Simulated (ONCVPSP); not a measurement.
**Configuration tests for actinium (Ac) (ONCV)**

* Element: Ac
* Generator: ONCVPSP 4.0.1
* Type: optimised norm-conserving Vanderbilt (ONCV)
* Functional: LDA (Perdew-Zunger)
* Relativity: scalar-relativistic
* Frozen core: [Xe] 4f14 5d10
* Valence charge: 11
* Reference configuration: 6s2 6p6 6d1 7s2
* Partial waves: 6s+7s: rc 3.00 bohr, ncon 4, nbas 7, qcut 3.2 1/bohr, 2 projectors; 6p: rc 2.90 bohr, ncon 5, nbas 9, qcut 4.8 1/bohr, 2 projectors, debl 2.9 Ha; 6d: rc 4.00 bohr, ncon 4, nbas 9, qcut 3.9 1/bohr, 3 projectors, debl 3.8 Ha; f scattering state at 0.06 Ha: rc 4.25 bohr, ncon 4, nbas 7, qcut 2.8 1/bohr, 3 projectors, debl 1.6 Ha
* Local potential: polynomial inside 2.55 bohr (lpopt 3, dvloc0 6 Ha)
* Core correction: polynomial model core, fcfact 0.3

In the f channel the program set the typed energies aside and used -0.004, 1.596, 3.196 Ha.

Energies are relative to the spin-unpolarised reference configuration 6s2 6p6 6d1 7s2; without spin polarisation the order of configurations can differ from experiment. Not all tests gave a result: 1 of 4 tests not solved or not reliable.

| valence configuration | charge | ΔE all-electron (eV) | error AE − PS (meV) |
| --- | --- | --- | --- |
| 6s2 6p6 6d1 7s1 | +1 | 6.459 | -14 |
| 6s2 6p6 6d1 7s0 | +2 | 17.986 | -83 |
| 6s2 6p5 6d1 7s2 | +1 | 24.486 | -128 |

Levels in the configuration 6s2 6p5 6d1 7s2:

```json
{"level": "6s", "all-electron (eV)": "-50.156", "pseudo (eV)": "-50.533"}
{"level": "6p", "all-electron (eV)": "-29.000", "pseudo (eV)": "-29.228"}
{"level": "6d", "all-electron (eV)": "-9.351", "pseudo (eV)": "-9.361"}
{"level": "7s", "all-electron (eV)": "-10.032", "pseudo (eV)": "-10.104"}
```

Note: no bound ghost flagged; GHOST(+) flagged for f at 89.7 eV, d at 194.4 eV, f at 303.5 eV.

Cost: the ONCVPSP run behind this took 7.3 s (wall time) on one thread (processor not recorded).
